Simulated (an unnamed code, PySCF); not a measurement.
Dimer: GeH4 (SMILES [GeH4]) (first 5 atoms) with CH4S (SMILES CS); geometry from B3LYP-D3(BJ)/def2-TZVP, rigid monomers moved along the line of their centres of mass till Ge1···S7 is 3.37 Å.
(charge 0, multiplicity 1):
```xyz
11

Ge    -0.00003     0.13432     0.16205
H     -1.52394     0.28526     0.22581
H      0.41839    -1.23619     0.71576
H      0.68099     1.24488     0.97313
H      0.45959     0.23236    -1.30489
C      1.07541    -0.25714     3.62013
S     -0.73559    -0.18476     3.43713
H      1.54543    -0.65637     2.72371
H      1.40637     0.77024     3.76159
H      1.36070    -0.84278     4.49134
H     -0.93674    -1.49931     3.25114
```

Interaction energies are E(AB) − E(A) − E(B) at the monomers' geometry in the complex; basis-set methods are counterpoise corrected.

Frozen-core correlation. Filled d and f shells under p-block atoms count as core. CBS(a, b) extrapolates the correlation energy as X⁻³ and adds the Hartree–Fock energy of set b.

Run with the unnamed code (Gaussian basis) for Hartree–Fock, density functionals and correlated methods; PySCF for the dispersion terms. Values without a source in brackets are computed.

The comparison value is -2.6 kJ/mol (MP2/CBS(def2-SVPD, def2-TZVPPD) + ΔCCSD(T)/def2-SVPD). It is a level with limits of its own, not the exact answer.

Question: Order these levels by how close they come to the comparison value for the interaction energy, closest first: r2SCAN/def2-TZVPPD, PBE0/def2-TZVPPD, PBE-D3(BJ)/def2-TZVPPD. Give each level's value less the comparison value.

Answer: r2SCAN/def2-TZVPPD (1.9 kJ/mol), PBE-D3(BJ)/def2-TZVPPD (-2.5 kJ/mol), PBE0/def2-TZVPPD (5.3 kJ/mol)

The unnamed code is an electronic-structure program.
